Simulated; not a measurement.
Problem. The uranium ion U1.25+, 90.75 electrons, occupied as [Rn] 5f3.75 7s1 (fractional occupations, a model configuration). Calculated with a radial shooting solver on a logarithmic mesh with Libxc functionals: Dirac Kohn-Sham, PBE, spin-unpolarised, spherical densities, point nucleus; open shells are shared between the two j in proportion to 2j + 1. Some entries of the table are withheld. Estimate them.

| orbital | occ. | eigenvalue (hartree) | <r> (bohr) | <r^2> (bohr^2) |
|---|---|---|---|---|
| 1s1/2 | 2 | -4257.056 | 0.01364 | 0.0002613 |
| 2s1/2 | 2 | -795.1463 | 0.05649 | 0.003852 |
| 2p1/2 | 2 | -766.5144 | 0.04576 | (1) |
| 2p3/2 | 4 | -625.7686 | 0.05599 | (2) |
| 3s1/2 | 2 | -200.8279 | 0.1471 | 0.02492 |
| 3p1/2 | 2 | -187.8642 | 0.1382 | 0.02240 |
| 3p3/2 | 4 | -155.4328 | 0.1566 | 0.02853 |
| 3d3/2 | 4 | -135.0005 | 0.1351 | 0.02141 |
| 3d5/2 | 6 | -128.4251 | 0.1405 | 0.02304 |
| 4s1/2 | 2 | -51.29622 | (3) | 0.1157 |
| 4p1/2 | 2 | -45.46453 | 0.3183 | 0.1155 |
| 4p3/2 | 4 | -37.01060 | 0.3548 | 0.1430 |
| 4d3/2 | 4 | -27.75137 | 0.3517 | 0.1425 |
| 4d5/2 | 6 | -26.19767 | 0.3626 | 0.1513 |
| 4f5/2 | 6 | -14.03190 | 0.3521 | 0.1453 |
| 4f7/2 | 8 | -13.62724 | 0.3575 | 0.1496 |
| 5s1/2 | 2 | -11.52339 | 0.6679 | 0.4987 |
| 5p1/2 | 2 | -9.26547 | 0.6953 | 0.5429 |
| 5p3/2 | 4 | -7.27039 | 0.7747 | 0.6737 |
| 5d3/2 | 4 | -3.97830 | 0.8700 | 0.8601 |
| 5d5/2 | 6 | -3.68367 | 0.8985 | 0.9175 |
| 6s1/2 | 2 | -1.96915 | 1.485 | 2.463 |
| 6p1/2 | 2 | -1.32747 | 1.666 | 3.122 |
| 6p3/2 | 4 | -1.01117 | 1.908 | 4.098 |
| 7s1/2 | 1 | -0.37970 | 3.773 | 15.91 |
| 5f5/2 | 1.60714 | -0.34917 | 1.521 | 2.927 |
| 5f7/2 | 2.14286 | -0.32045 | 1.578 | 3.177 |

Solution. 
(1) 2p1/2 <r^2> (bohr^2): 0.002656
(2) 2p3/2 <r^2> (bohr^2): 0.003822
(3) 4s1/2 <r> (bohr): 0.3199

Run time: the run behind this needed 0.24 s (wall time) on one thread (processor not recorded).
